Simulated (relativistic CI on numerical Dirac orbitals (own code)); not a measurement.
# Crystal-field levels of Fm2+, 5f12

Calculated by Dirac-Coulomb-Breit CI, separate exchange-only KLI orbitals for each configuration, a model potential for QED, one configuration in a parametric crystal field, unscaled Slater integrals (own radial code). With so little scaling, terms lie 10 to 35 % too far apart, which can change the order of excited levels.

Field parameters in Wybourne normalisation; cubic f-shell fields have B⁴₄ = √(5/14) B⁴₀ and B⁶₄ = −√(7/2) B⁶₀. The field is a parameter set, without covalency.

S and J are read from ⟨S²⟩ = S(S + 1) and ⟨J²⟩ = J(J + 1) of each level; they are not fictitious spins.

Oh, B40 = -2810, B60 = 190 cm⁻¹, the lowest 16 levels:

| E (cm⁻¹) | Degeneracy | Irrep | S | J |
| --- | --- | --- | --- | --- |
| 0.0 | 2 | E | 0.99 | 5.99 |
| 22.0 | 3 | T2 | 0.99 | 5.99 |
| 68.3 | 1 | A2 | 0.99 | 6.00 |
| 586 | 3 | T2 | 0.98 | 6.00 |
| 625 | 3 | T1 | 0.98 | 5.97 |
| 670 | 1 | A1 | 0.98 | 5.94 |
| 4076 | 1 | A1 | 0.74 | 4.08 |
| 4334 | 3 | T1 | 0.74 | 4.04 |
| 4507 | 2 | E | 0.75 | 4.01 |
| 4902 | 3 | T2 | 0.76 | 4.01 |
| 13220 | 3 | T1 | 1.00 | 5.00 |
| 13245 | 3 | T2 | 0.99 | 4.90 |
| 13689 | 2 | E | 1.00 | 4.98 |
| 13754 | 3 | T1 | 1.00 | 4.98 |
| 15202 | 3 | T2 | 0.69 | 2.21 |
| 15749 | 2 | E | 0.70 | 2.09 |

D3h, B20 = 560, B40 = -1090, B60 = -890, B66 = 900 cm⁻¹, the lowest 16 levels:

```
E (cm⁻¹)  Degeneracy     S     J
     0.0           1  0.99  6.00
    62.7           2  0.99  6.00
     215           2  0.99  6.00
     310           1  0.98  6.00
     406           2  0.99  6.00
     443           1  0.99  6.00
     453           1  0.99  6.00
     521           2  0.98  5.99
     578           1  0.98  6.00
    4306           2  0.74  4.01
    4403           2  0.74  4.00
    4435           1  0.75  4.00
    4484           2  0.75  4.00
    4523           1  0.75  4.01
    4753           1  0.76  4.00
   13221           1  1.00  5.00
```

D4h, B20 = -1980, B40 = 670, B44 = 140, B60 = 510, B64 = -1420 cm⁻¹, the lowest 10 levels:

| E (cm⁻¹) | Degeneracy | Irrep | S | J |
| --- | --- | --- | --- | --- |
| 0.0 | 1 | B1 | 0.98 | 6.00 |
| 12.6 | 1 | B2 | 0.98 | 6.00 |
| 330 | 2 | E | 0.99 | 6.00 |
| 503 | 1 | A1 | 0.98 | 5.99 |
| 517 | 1 | A2 | 0.98 | 5.99 |
| 701 | 2 | E | 0.98 | 5.99 |
| 864 | 1 | B1 | 0.98 | 5.99 |
| 1127 | 1 | B2 | 0.98 | 5.99 |
| 1177 | 2 | E | 0.98 | 5.98 |
| 1197 | 1 | A1 | 0.98 | 5.98 |

The next free-ion level lies 4123 cm⁻¹ above the lowest; the field splits the ground level into components whose J stays near 6 as long as their spread is small against that gap.

Levels of this model without a field, named by their leading LS term: 3H_6 0, 3F_4 4123, 3H_5 13131, 3F_2 15025, 3H_4 17228, 3F_3 18486, 3H_4 29827, 3P_2 29857 cm⁻¹.
